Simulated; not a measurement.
The numbers below are computed, except where a source is named.
Species: Bk56+. Configuration: [Kr] 4d5. Code: a radial shooting solver on a logarithmic mesh with Libxc functionals. Model: Dirac Kohn-Sham, PBE, spin-unpolarised, spherical densities, finite nucleus; open shells fill j = l - 1/2 first; Fermi nuclear charge, rms radius 5.82 fm (estimated from 0.836 A^(1/3) + 0.57 fm).

Spin-orbit splittings of the eigenvalues, e(l+1/2) - e(l-1/2), with zeta = 2 splitting/(2l+1) and mean radii in bohr:

shell  occ.  splitting (eV)  zeta (eV)  <r> j=l-1/2  <r> j=l+1/2
2p        6            5000       3333      0.04175      0.05266
3p        6            1198      798.4       0.1257       0.1444
3d       10           237.2      94.86       0.1240       0.1294
4p        6           392.9      261.9       0.2675       0.2954
4d        5           78.11      31.25       0.2823       0.2898

Time and hardware: the run behind this took 0.1 s of wall time on one thread (processor not recorded).
